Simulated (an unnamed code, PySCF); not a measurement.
C3H7Se (SMILES CC(C)[Se]), doublet, geometry from GFN2-xTB. Base run: CASSCF(3,5)/6-31G (PySCF).

Here is a job for PySCF.
```python
from pyscf import gto, scf, mcscf
import numpy

mol = gto.Mole()
mol.atom = '''
    C    -0.597373   -1.609951    1.038210
    C     0.349400   -0.443959    0.818004
    C     1.743224   -0.898703    0.424473
    Se   -0.386839    0.773581   -0.578794
    H    -0.222335   -2.240796    1.842781
    H    -0.676986   -2.212560    0.135327
    H    -1.591089   -1.258903    1.309108
    H     0.397412    0.175177    1.718614
    H     2.165854   -1.515087    1.216565
    H     1.708366   -1.487713   -0.490146
    H     2.399803   -0.046174    0.262640
'''
mol.basis = '6-31g'
mol.charge = 0
mol.spin = 1
mol.verbose = 3
mol.build()

mf = scf.ROHF(mol)
mf.kernel()
mc = mcscf.CASSCF(mf, 5, 3)
mc.fix_spin_(ss=0.75)
mc.kernel()
occ = numpy.linalg.eigvalsh(mc.fcisolver.make_rdm1(mc.ci, mc.ncas, mc.nelecas))[::-1]
ss = mc.fcisolver.spin_square(mc.ci, mc.ncas, mc.nelecas)[0]
print('natural occupations', occ.round(4), ' <S^2>', round(ss, 4))
```

Programs used: unnamed code, PySCF; a row that names a program was run with it.

Each row names what was changed in the base input (with any setting that the change needs).

```tsv
change	ΔE vs base (mEh)	natural occupations	<S^2> of the state	outcome
base	0.000	1.96 1.00 0.04 0.00 0.00	0.75	converged
correction = SC-NEVPT2	…	1.96 1.00 0.04 0.00 0.00	0.75	converged
active space = 9 electrons, 7 orbitals	-20.750	2.00 2.00 1.98 1.96 1.00 0.04 0.02	0.75	converged
fix_spin_ = off	0.000	1.96 1.00 0.04 0.00 0.00	0.75	converged
orbitals = fixed (CASCI); correction = SC-NEVPT2	-460.5	2.00 1.00 0.00 0.00 0.00	0.75	converged
active space = 3 electrons, 3 orbitals	…	…	0.75	converged
active space = 9 electrons, 9 orbitals	-68.268	1.98 1.98 1.98 1.96 1.00 0.04 0.02 0.02 0.02	0.75	converged
code = unnamed	-3.112	-	-	converged
state_average = 2 states	15.446	-	-	converged
active space = 7 electrons, 7 orbitals	-	-	-	not converged
code = unnamed; correction = SC-NEVPT2, all electrons	…	-	-	converged
```

Problem. What belongs in the gaps?

Solution. 
- correction = SC-NEVPT2, ΔE vs base (mEh): -465.3
- active space = 3 electrons, 3 orbitals, ΔE vs base (mEh): 18.460
- active space = 3 electrons, 3 orbitals, natural occupations: 2.00 1.00 0.00
- code = unnamed; correction = SC-NEVPT2, all electrons, ΔE vs base (mEh): -500.1

Active orbitals are taken around the Fermi level unless the row says otherwise; CASSCF can end in different local minima, and two programs can end on different orbitals. State-averaged rows give the lowest state.

Open shells are given as the SCF converged; they aren't shown to be the lowest states, and a large step between rows can be another state.
